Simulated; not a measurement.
The gradient vanishes at this geometry of CH4BO (charge +1) (point group C2v).

```xyz
7

B     -0.0033     0.0001     0.0006
O      1.3930    -0.0776    -0.1004
C     -1.3650     0.0759     0.0984
H      2.0001     0.0290     0.6745
H      1.8672    -0.2444    -0.9535
H     -1.9857    -0.8040     0.2965
H     -1.9062     1.0209    -0.0161
```
Charge +1, spin multiplicity 1.

Q: Minimum or saddle, according to PBE/def2-TZVP, restricted?

A: Minimum. Vibrational wavenumbers (cm⁻¹): 192, 256, 434, 586, 675, 747 (the lowest ones). Another start of this set ends 71.5 kcal/mol lower at this level ([H]/[O+]=B/C; Cs).
